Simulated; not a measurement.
`BOC([SiH3])[SiH3]` → `BOC[SiH3]` + `[SiH2]`  (silylene formation by 1,1-elimination)

Computed with an electronic-structure code on PBE0-D4/def2-TZVP structures; ΔE is electronic, products minus reactants. CCSD(T)/CBS adds triple-zeta CCSD(T) − MP2 to the extrapolated MP2 energy (def2 sets, frozen cores). This one scheme is used for every species. Functionals use def2-TZVPP. One conformer a species, not always the lowest.

```csv
level,ΔE (kJ/mol),difference from CCSD(T)/CBS
BLYP-D4,214.7,-12.2
r2SCAN-D4,245.8,18.9
CAM-B3LYP-D4,228.7,1.8
PBE,220.2,-6.7
revPBE,203.1,-23.8
CAM-B3LYP,218.4,-8.5
HF/def2-TZVPP,198.3,-28.6
SCS-MP2/def2-TZVPP,226.7,-0.2
CCSD/def2-TZVPP,213.9,-13.0
SCS-MP2/def2-QZVPP,231.0,4.1
CCSD(T)/CBS,226.9,0
```

(1) What do rigid-rotor, harmonic-oscillator terms from PBE0-D4/def2-TZVP frequencies (298.15 K, 1 bar) make of the CCSD(T)/CBS value? (An estimate is asked.)

Largest T1 diagnostic among the species: 0.014.

Results:

(1) Computed: ΔZPE = -7.6 kJ/mol, ΔH = +223.0 kJ/mol, ΔS = 152 J/(mol·K), ΔG = +177.6 kJ/mol.

In def2-TZVPP, CCSD(T) changes the Hartree–Fock value by +21.6 kJ/mol (the triples alone add +6.1 kJ/mol) and MP2 changes it by +41.7 kJ/mol. At CCSD(T), def2-SVP lies −16.2 kJ/mol from the extrapolated value and def2-TZVPP −7.0 kJ/mol. The D4 term adds +17.8 kJ/mol with B3LYP and +9.8 kJ/mol with PBE0; it sums over pairs of atoms, weighted by their polarisabilities, and B3LYP, whose exchange is more repulsive, gets the larger term.

B3LYP here is the variant with VWN-RPA as its local correlation; programs differ in this.

CCSD(T)/CBS has its own doubt, a few kJ/mol and more with outer-core shells, so smaller differences from it don't rank the levels.

Wall-clock times of runs on species here (3 to 14 atoms): CCSD(T)/def2-QZVPP single point, 2.1 s on 2 threads; CAM-B3LYP-D4/def2-TZVPP single point (3 runs), 0.3 to 5.5 s each on 2 to 4 threads; MP2/def2-QZVPP single point (2 runs), 30 to 35 s each on 2 to 4 threads; CCSD(T)/def2-TZVPP single point (3 runs), 0.35 s to 17 min each on 2 to 4 threads. They ran on Arm Neoverse V1 or Arm Neoverse V2 (where recorded). Some hosts were shared, and the program was a development build.
